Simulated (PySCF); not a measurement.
NICS in isomers of C8H6N2.

NICS is the negative of the GIAO shielding at a point without a nucleus: at the ring centre (0) and 1 Å above and below it (1); zz is the component along the ring normal. Level: GIAO PBE0/pcSseg-1 (PySCF, non-relativistic, gas phase) on the GFN2-xTB geometries, one conformer each. Atom numbers follow the mapped SMILES.

Problem. Order these rings by mean NICS(1)zz, lowest (most negative) first (ppm).
A. ring C2–C3–C6 in `[CH2:1]=[C:2]1[C:3]([C:4]#[N:5])=[C:6]1[C@@H:7]([CH3:8])[C:9]#[N:10]`
B. ring C1–C2–C3–C4–C9–C10 in `[cH:1]1[cH:2][cH:3][c:4]2[cH:5][n:6][n:7][cH:8][c:9]2[cH:10]1`
C. ring C3–C4–C5–C6–C7–C10 in `[CH2:1]=[N:2][c:3]1[cH:4][cH:5][cH:6][c:7]([C:8]#[N:9])[cH:10]1`
D. ring C3–C4–N5–N6–C7–C8 in `[CH:1]#[C:2][c:3]1[cH:4][n:5][n:6][cH:7][c:8]1[CH:9]=[CH2:10]`
E. ring C3–C4–C5–C6–C7–C8 in `[CH2:1]=[N:2][c:3]1[cH:4][cH:5][cH:6][cH:7][c:8]1[C:9]#[N:10]`
F. ring C4–C5–C7–C8 in `[CH2:1]=[N:2]/[CH:3]=[C:4]1/[C:5](=[CH2:6])[CH:7]=[C:8]1[C:9]#[N:10]`
G. ring C3–C7–C10 in `[N:1]#[C:2][C@@:3]12[CH2:4][CH:5]=[CH:6][C@:7]1([C:8]#[N:9])[CH2:10]2`

Solution. B (-30.7), C (-26.6), E (-25.3), D (-24.0), G (-21.0), A (-9.8), F (3.2).

```
                    SMILES                                                    ring  NICS(0)  NICS(1)  NICS(1)zz   HOMA  rms pucker (Å)  ring atoms with four or more neighbours
            c1ccc2cnncc2c1        6-membered carbocycle; formal bonds all aromatic     -9.6    -12.4      -30.7   0.89            0.00                                        0
          C=Nc1cccc(C#N)c1        6-membered carbocycle; formal bonds all aromatic     -9.0    -10.8      -26.6   0.99            0.01                                        0
            C=Nc1ccccc1C#N        6-membered carbocycle; formal bonds all aromatic     -8.4    -10.3      -25.3   0.97            0.01                                        0
            C#Cc1cnncc1C=C     6-membered ring with 2 N; formal bonds all aromatic     -4.7    -10.3      -24.0   0.95            0.01                                        0
N#C[C@@]12CC=C[C@]1(C#N)C2          3-membered carbocycle; formal bonds all single    -43.1     -8.6      -21.0      –            0.00                                        3
 C=C1C(C#N)=C1[C@@H](C)C#N  3-membered carbocycle; formal bonds 1 double, 2 single    -25.2     -7.6       -9.8  -0.03            0.00                                        0
     C=N/C=C1/C(=C)C=C1C#N  4-membered carbocycle; formal bonds 1 double, 3 single      3.0     -2.5        3.2  -0.64            0.00                                        0
```

NICS(0) gives another order. The isotropic NICS(1) ties some rings at the printed digit and otherwise keeps the order. Over the 6 rings with a HOMA value its correlation coefficient with NICS(1)zz is -0.98. HOMA uses Krygowski's 1993 parameters; it is left out where a ring has a four-coordinate atom, a triple bond, no multiple bond or a kind of bond without parameters. NICS(1) and NICS(1)zz are means over the two faces.

Cost: 7 timed runs behind this (PBE0/pcSseg-1 NMR shielding; inputs of 16 atoms) needed 26 to 62 s of wall time each (median 33 s), on one thread of Arm Neoverse V1 (where recorded). Some hosts were shared with other jobs.
